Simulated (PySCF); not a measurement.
Isomers of C6H13N. Computed with TDDFT wB97X-D/def2-SVPD, vertical, gas phase, core orbitals frozen in the response (PySCF). Geometries: GFN2-xTB; one conformer of each isolated species. Triplets are in the Tamm–Dancoff approximation.

A. `NCC[C@H](C)C=C`
B. `NC1CCCCC1`
C. `[C@H](N1CC1)(C)CC`

Lowest singlet levels (six at most, fewer where fewer were computed) with oscillator strengths:

1. 6.57 eV (f 0.014); 7.50 eV (f 0.388); 7.57 eV (f 0.011); 7.67 eV (f 0.086); 7.86 eV (f 0.013); 7.96 eV (f 0.056); T1 4.65 eV
2. 7.11 eV (f 0.040); 7.44 eV (f 0.002); 7.65 eV (f 0.077); 7.84 eV (f 0.032); 8.35 eV (f 0.013); 8.55 eV (f 0.012); T1 7.01 eV
3. 6.60 eV (f 0.032); 7.36 eV (f 0.007); 7.82 eV (f 0.003); 8.02 eV (f 0.013); 8.69 eV (f 0.005); 8.81 eV (f 0.005); T1 6.42 eV

Question: Which spectrum belongs to which structure?

Answer: 1 = A, 2 = C, 3 = B.
- A: S1 at 6.57 eV, HOMO→LUMO+1 (48%), HOMO→LUMO+3 (22%), HOMO→LUMO+2 (20%); Löwdin shares by element: HOMO nitrogen 63%, carbon 14% or more, hydrogen 13% or more; LUMO carbon 66% or more, hydrogen 13% or more (atoms not listed hold the other 22%); HOMO -8.76 and LUMO 2.20 eV.
- B: S1 at 6.60 eV, HOMO→LUMO (40%), HOMO→LUMO+1 (30%), HOMO→LUMO+2 (17%); Löwdin shares by element: HOMO nitrogen 58%, carbon 21% or more, hydrogen 6% or more (atoms not listed hold the other 16%); LUMO carbon 28% or more, hydrogen 8% or more (atoms not listed hold the other 64%); HOMO -8.62 and LUMO 2.47 eV.
- C: S1 at 7.11 eV, HOMO→LUMO (63%), HOMO→LUMO+1 (31%); Löwdin shares by element: HOMO nitrogen 54%, carbon 30% or more (atoms not listed hold the other 16%); LUMO carbon 38% or more (atoms not listed hold the other 62%); HOMO -8.59 and LUMO 2.49 eV.
A and B have S1 within 0.04 eV of each other; their strongest listed levels stand at 7.50 eV (f 0.388) and 6.60 eV (f 0.032).

Time and hardware: 3 timed runs behind this (TDDFT wB97X-D/def2-SVPD; inputs of 20 atoms) took 38 s to 1.7 min of wall time each, on one thread of Intel Xeon Platinum 8375C (where recorded). Some hosts were shared, so the times are rough.
